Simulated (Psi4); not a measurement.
The Psi4 input:
```
memory 2 GB

molecule {
0 3
Sb   -0.09185253    0.05664473    0.05583195
F    -1.71490896   -1.43900085   -0.07563414
F     0.77886983    2.01073678    0.64213093
F     1.45653683   -0.89272271   -0.88287786
}

set {
  basis def2-svp
  reference uks
}

energy('pbe')
print_variables()
```

Q: Estimate the <S^2> that PBE/def2-SVP run with Psi4 1.11 returns for this input.

A: 2.004

Q: Give the dipole moment at the level PBE/def2-SVP.

A: 1.28 D

Q: What nuclear repulsion energy does PBE/def2-SVP give?

A: 188.1508 Eh

Q: Give the total energy at the level PBE/def2-SVP.

A: -539.1930 Eh

Q: Estimate the number of basis functions that PBE/def2-SVP returns for this input.

A: 68

These values belong to a triplet of SbF3, an excited state: the ground state is a closed-shell singlet. The SCF isn't shown to have found the lowest triplet. With def2-SVP, an effective core potential replaces the inner electrons of Sb, so the nuclear repulsion and total energies leave out its core.
